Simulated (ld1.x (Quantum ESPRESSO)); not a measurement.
## u(r) = r·R(r): atom against pseudo-atom (Am)

Columns: radius, all-electron u(r) and pseudo u(r) of the 6s shell (level -52.50 eV) of americium in the configuration [Xe] 4f14 5d10 5f6.5 6s2 6p6 6d0.5 7s2 7p0; PBEsol, scalar-relativistic, TM scheme, ld1.x (Quantum ESPRESSO) 7.5.

| r (bohr) | all-electron | pseudo |
| --- | --- | --- |
| 0.201 | -0.3174 | -0.1005 |
| 0.402 | 0.3341 | -0.2225 |
| 0.603 | 0.4411 | -0.3881 |
| 0.804 | -0.2742 | -0.6061 |
| 1.005 | -0.8265 | -0.8390 |
| 1.206 | -1.0270 | -0.9899 |
| 1.407 | -0.9915 | -0.9815 |
| 1.608 | -0.8481 | -0.8478 |
| 1.809 | -0.6770 | -0.6770 |
| 2.010 | -0.5173 | -0.5173 |
| 2.211 | -0.3840 | -0.3840 |
| 2.412 | -0.2793 | -0.2793 |
| 2.613 | -0.2002 | -0.2002 |
| 2.814 | -0.1420 | -0.1420 |
| 3.015 | -0.1000 | -0.1000 |
| 3.216 | -0.0700 | -0.0700 |
| 3.417 | -0.0488 | -0.0488 |
| 3.618 | -0.0338 | -0.0338 |
| 3.819 | -0.0234 | -0.0234 |
| 4.020 | -0.0162 | -0.0162 |
| 4.221 | -0.0111 | -0.0111 |
| 4.422 | -0.0076 | -0.0076 |
| 4.623 | -0.0052 | -0.0052 |
| 4.824 | -0.0036 | -0.0036 |
| 5.025 | -0.0025 | -0.0025 |
| 5.226 | -0.0017 | -0.0017 |

(1) How many radial nodes do the two functions have?

(2) At about which radius was the pseudo-wave matched?

(3) Is the pseudo-wave norm-conserving?

Results:

(1) The all-electron 6s function has n − l − 1 = 5 (the table is too coarse to show those close to the nucleus); the pseudo-wave has 0, since the states of the same l below it are removed with the core.

(2) 1.75 bohr, where the columns begin to agree (steps of 0.20 bohr).

(3) Yes: the TM scheme keeps the norm inside the radius equal to the all-electron one, which fixes the energy derivative of the logarithmic derivative at the level.

The run behind this took 3 s of wall time on one thread (processor not recorded).
